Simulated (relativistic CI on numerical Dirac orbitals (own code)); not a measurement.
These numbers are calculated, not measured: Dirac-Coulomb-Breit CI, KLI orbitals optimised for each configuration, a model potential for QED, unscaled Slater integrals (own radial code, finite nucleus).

The strongest absorption lines from the ground level of an ion, among the configurations computed and to levels below about 482 eV (vacuum wavelength in nm, gf): 2.7107 (3.2), 2.7268 (6), 2.7369 (1.4), 2.7373 (2), 2.7476 (2.2), 2.7482 (2.3), 2.7616 (2.8), 2.7828 (5).

Which ion is it?
A. Fm58+
B. Ds68+
C. Db63+
D. Th48+

A. Fm58+ has 42 electrons and the ground level 4s2 4p6 4d6 3F_4; the strongest line goes to 4s2 4p6 4d5 4f 3F°_4. The pattern of lines fixes the number of electrons, and along that sequence the line energies rise steadily with the charge (about as its square where n changes within one kind of shell, about linearly where n is kept but much faster in heavy ions where fine structure, which grows about as Z⁴, sets the gap, and irregularly where shells cross), which fixes Z. Configurations outside the model, such as inner-shell arrays, can give stronger lines. At this charge energies of transitions that change n are usually good to better than 1 %, and those within a shell (Δn = 0) to a few per cent.

LS names give the leading component of a level, which can be under half, so a name can repeat, a term be missing and a line seem to break the LS rules.

Cost: the calculation behind this took 3.2 s of wall time on one thread (processor not recorded).
